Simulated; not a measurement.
The same ligand exchange along the group O, S, Se.

Calculated with an electronic-structure code (gas phase, PBE0-D4/def2-TZVP geometries, no zero-point term in ΔE). CBS: MP2 limit from def2 TZ/QZ plus the TZ coupled-cluster correction, frozen cores. This one scheme is used for every species. DFT in def2-TZVPP. B3LYP here is the variant with VWN-RPA as its local correlation; programs differ in this. For Se outer-core shells are correlated without core-valence functions, which leaves a few kJ/mol of doubt a bond. Scalar relativity is left out up to krypton. Each species was taken in one conformer, which may not be the lowest.

| reaction | B3LYP-D4 (kJ/mol) | CCSD(T)/CBS(def2) (kJ/mol) |
| --- | --- | --- |
| `[OH][Al]([Cl])[Cl]` + CH₃OH → `C[O][Al]([Cl])[Cl]` + H₂O | 0 | 0 |
| `[SH][Al]([Cl])[Cl]` + CH₃SH → `C[S][Al]([Cl])[Cl]` + H₂S | 3 | 4 |
| `[Cl][Al]([Cl])[SeH]` + `C[SeH]` → `C[Se][Al]([Cl])[Cl]` + H₂Se | 1 | 2 |

Largest T1 diagnostic: 0.010, for `C[O][Al]([Cl])[Cl]`.

Wall times of runs on species here: PBE0-D4/def2-TZVP vibrational analysis (12 runs), 0.8 s to 4.3 min each. They ran on 2 to 4 threads of various AMD EPYC, Arm Neoverse and Intel Xeon processors (where recorded). Some shared hosts; development build.
